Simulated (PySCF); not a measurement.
Spinor energies of Cf⁷⁹⁺ (californium, charge +79)

Start: [Ar] 3d1; 3d3/2 filled at m_j = +3/2. Calculated with PySCF 2.14 in an uncontracted even-tempered set (15 s from 32 bohr⁻², ratio 2.8; 13 p from 42 bohr⁻², ratio 2.8; 8 d from 42 bohr⁻², ratio 2.8; 3 f from 130 bohr⁻², ratio 3): generalised Hartree-Fock with the X2C-1e Hamiltonian and a Gaussian nucleus; one run each with spin-orbit coupling (SO) switched off, then screened by Boettger's factors.

| spinor shell | electrons | ε, spin-free (eV) | ε, screened SO (eV) | weight of nominal j (screened SO) | rms radius, screened SO (bohr) |
| --- | --- | --- | --- | --- | --- |
| 1s1/2 | 2 | -142919.1 | -142802.4 | 1.000 | 0.0138 |
| 2s1/2 | 2 | -33079.1 | -33041.4 | 1.000 | 0.0556 |
| 2p1/2 | 2 | -28210.5 | -32202.3 | 1.000 | 0.0463 |
| 2p3/2 | 4 | -28210.5 | -26859.1 | 1.000 | 0.0563 |
| 3s1/2 | 2 | -12882.1 | -12870.5 | 1.000 | 0.138 |
| 3p1/2 | 2 | -11478.9 | -12538.8 | 1.000 | 0.129 |
| 3p3/2 | 4 | -11478.9 | -11106.9 | 1.000 | 0.148 |
| 3d3/2 | 1 | -10581.0 | -10752.1 | 1.000 | 0.124 |

```csv
quantity,spin-free,screened SO
E (hartree),-25088.34703,-25221.45974
M_J,3/2,3/2
⟨J²⟩,4.005,3.750
⟨L²⟩,6.000,6.217
⟨S²⟩,0.750,0.967
```

Each row is a mean over spinors that exchange with the open shell spreads, by up to 38.541 eV (3p1/2).

Breit and QED terms are absent; they matter most for the inner s and p1/2 levels.

Densities and radii are taken from the X2C orbitals without a picture-change correction, which distorts them close to the nucleus.

Without spin-orbit coupling the j labels of p, d and f shells carry no meaning; the spin-free column gives the mean over the occupied spinors of each nl shell, and its ⟨J²⟩ belongs to a mixture of degenerate components.
